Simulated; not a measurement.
C4H7, charge +1, singlet, geometry from GFN2-xTB (a state made from the parent by changing its charge); B3LYP5/6-31G*.

The input:
Input:
```yaml
crystal:
  periodic: [false, false, false]
  atoms:
    - {symbol: C, position_ang: [-0.35806310, 1.28673292, -0.48156512]}
    - {symbol: C, position_ang: [0.03663746, 0.04105626, -0.01463764]}
    - {symbol: C, position_ang: [1.40039509, -0.20939341, 0.03557924]}
    - {symbol: C, position_ang: [-0.95295165, -0.98253007, 0.41091022]}
    - {symbol: H, position_ang: [-1.40587553, 1.55645384, -0.54321955]}
    - {symbol: H, position_ang: [0.35990748, 2.03330127, -0.79657886]}
    - {symbol: H, position_ang: [1.78267455, -1.15788271, 0.39497854]}
    - {symbol: H, position_ang: [2.12981515, 0.52745213, -0.27606699]}
    - {symbol: H, position_ang: [-1.89859786, -0.53107179, 0.69665079]}
    - {symbol: H, position_ang: [-1.14874285, -1.66645226, -0.41638385]}
    - {symbol: H, position_ang: [-0.57528782, -1.57699481, 1.23889987]}
basis:
  gaussian:
    orbitals: 6-31G*
hamiltonian:
  xc: b3lyp5
total_charge: 1
accuracy: high
```

It wrote (shortened):

```
Functional definition: B3LYP5
1787 factors; integrals over basis functions are off by at most 2.9e-9 eV
mean field evaluation 1: about -4240.6416 eV, gradient 6.2e1 eV
mean field evaluation 2: about -4238.1240 eV, gradient 6.8e1 eV
mean field evaluation 4: about -4250.0514 eV, gradient 3.2e0 eV
mean field evaluation 8: about -4250.0619 eV, gradient 2.3e-1 eV
mean field evaluation 16: about -4250.0620 eV, gradient 1.2e-6 eV
mean field -4250.06199937 eV, -156.1868976812 hartree, gradient 5.2e-8 eV, S^2 0.000000; 0 other end points of the search recorded, 0 dependent functions left out
reference -4250.06203155 eV, -156.1868988640 hartree; 15, 15 occupied and 59, 59 virtual orbitals, 1787 factors
Total energy: -4250.06203155 eV, -156.1868988640 hartree
```
